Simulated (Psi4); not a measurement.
Method: Psi4 with SAPT0/jun-cc-pVDZ, frozen core.

Psi4 input:

```
molecule {
0 1
Cl -0.83494082 1.53254069 0.00022374
B 0.00006690 0.00002429 -0.00019516
Cl -0.90987604 -1.48919754 -0.00028086
Cl 1.74474995 -0.04336744 0.00025229
--
0 1
F 0.77243495 1.25289118 3.27704142
F 0.03879607 0.06587799 3.33149014
units angstrom
symmetry c1
no_reorient
no_com
}
set basis jun-cc-pvdz
set scf_type df
set freeze_core true
energy('sapt0')
```

Part of the output:

```
    SAPT Results
  --------------------------------------------------------------------------------------------------------
    Electrostatics                 -0.58783784 [mEh]      -0.36887382 [kcal/mol]      -1.54336804 [kJ/mol]
      Elst10,r                     -0.58783784 [mEh]      -0.36887382 [kcal/mol]      -1.54336804 [kJ/mol]

    Exchange                        1.58171892 [mEh]       0.99254361 [kcal/mol]       4.15280246 [kJ/mol]
      Exch10                        1.58171892 [mEh]       0.99254361 [kcal/mol]       4.15280246 [kJ/mol]
      Exch10(S^2)                   1.58084262 [mEh]       0.99199372 [kcal/mol]       4.15050172 [kJ/mol]

    Induction                      -0.11633224 [mEh]      -0.07299958 [kcal/mol]      -0.30543025 [kJ/mol]
      Ind20,r                      -0.56717107 [mEh]      -0.35590522 [kcal/mol]      -1.48910743 [kJ/mol]
      Exch-Ind20,r                  0.52862278 [mEh]       0.33171581 [kcal/mol]       1.38789893 [kJ/mol]
      delta HF,r (2)               -0.07778396 [mEh]      -0.04881017 [kcal/mol]      -0.20422176 [kJ/mol]

    Dispersion                     -1.21335148 [mEh]      -0.76138955 [kcal/mol]      -3.18565388 [kJ/mol]
      Disp20                       -1.30650940 [mEh]      -0.81984703 [kcal/mol]      -3.43023996 [kJ/mol]
      Exch-Disp20                   0.09315792 [mEh]       0.05845747 [kcal/mol]       0.24458607 [kJ/mol]
      Disp20 (SS)                  -0.65325470 [mEh]      -0.40992351 [kcal/mol]      -1.71511998 [kJ/mol]
      Disp20 (OS)                  -0.65325470 [mEh]      -0.40992351 [kcal/mol]      -1.71511998 [kJ/mol]
      Exch-Disp20 (SS)              0.05178234 [mEh]       0.03249391 [kcal/mol]       0.13595453 [kJ/mol]
      Exch-Disp20 (OS)              0.04137557 [mEh]       0.02596356 [kcal/mol]       0.10863155 [kJ/mol]

  Total HF                          0.87754884 [mEh]       0.55067021 [kcal/mol]       2.30400416 [kJ/mol]
  Total SAPT0                      -0.33580264 [mEh]      -0.21071934 [kcal/mol]      -0.88164972 [kJ/mol]
```
